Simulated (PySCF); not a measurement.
Static polarisabilities and like-pair C6 coefficients by linear response at B3LYP/def2-SVPD (PySCF, frozen core in the response, non-relativistic, gas phase), PBE0-D3(BJ)/def2-SVP geometries, one conformer each; atomic units unless stated. Spin–orbit coupling is left out although an atom past zinc is present.

```json
{"label": "P", "species": "`C1=CN=NC=N1`", "α": "52.0", "C6": "1115"}
{"label": "Q", "species": "`C=NC1=CC=CC=C1C`", "α": "105.4", "C6": "3951"}
{"label": "R", "species": "`C#C/C=C\\C(C=C)=C/C`", "α": "122.3", "C6": "4736"}
{"label": "S", "species": "`C[C@@H]1C(C#N)=C1C1CC1`", "α": "100.6", "C6": "3851"}
{"label": "T", "species": "`[C@@H]12C[C@H]3[C@@H](C1)[C@@]23C#CC`", "α": "103.9", "C6": "4134"}
{"label": "U", "species": "`[SiH3]S[C@@H]1CC[Se]1`", "α": "111.8", "C6": "4343"}
```

Question: Estimate the unlike-pair coefficients by the rule C6(AB) = 2·C6(AA)·C6(BB) / [C6(AA)·αB/αA + C6(BB)·αA/αB], and compare with the geometric mean, for PQ, PS, PT, PU, QR, QS, QU and RU.

Answer: 
```
pair  combination rule  geometric mean  ratio
  PQ              2093            2099  0.997
  PS              2070            2072  0.999
  PT              2146            2147  0.999
  PU              2193            2201  0.996
  QR              4318            4326  0.998
  QS              3898            3901  0.999
  QU              4142            4143  1.000
  RU              4530            4535  0.999
```

The rule is exact for one-pole polarisabilities and never exceeds the geometric mean; the two meet where both partners have the same effective excitation energy. These unlike-pair values are estimates, not computed integrals.

Time and hardware: 6 timed runs behind this (TDDFT B3LYP/def2-SVPD; inputs of 9 to 19 atoms) took 9.6 s to 4.6 min of wall time each (median 1.8 min), on one thread of AMD EPYC 7B13 or Arm Neoverse N1 (where recorded). Some hosts were shared, so the times are rough.
